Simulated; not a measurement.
The gradient vanishes at this geometry of CH5Si3 (charge +1).

```xyz
9

C      1.6928    -0.3197     0.2774
Si    -1.9797     0.1305    -0.2870
Si    -1.2743     2.3156    -0.5215
Si     0.2883     0.8370    -0.0871
H      1.5465    -0.8071     1.2523
H      2.6163     0.2815     0.3092
H      1.7832    -1.0771    -0.5148
H     -3.4277    -0.1958    -0.4344
H     -1.2456    -1.1648     0.0061
```
Charge +1, spin multiplicity 1.

Task: A frequency calculation with PBE-D3(BJ)/def2-TZVP, restricted as run follows. What does it show?

Result: Minimum. Vibrational wavenumbers (cm⁻¹): 50, 98, 136, 166, 277, 339, 454, 469, 473, 717, 722, 758 (the lowest ones). The finite-difference Hessian keeps the D3 coordination weights fixed.
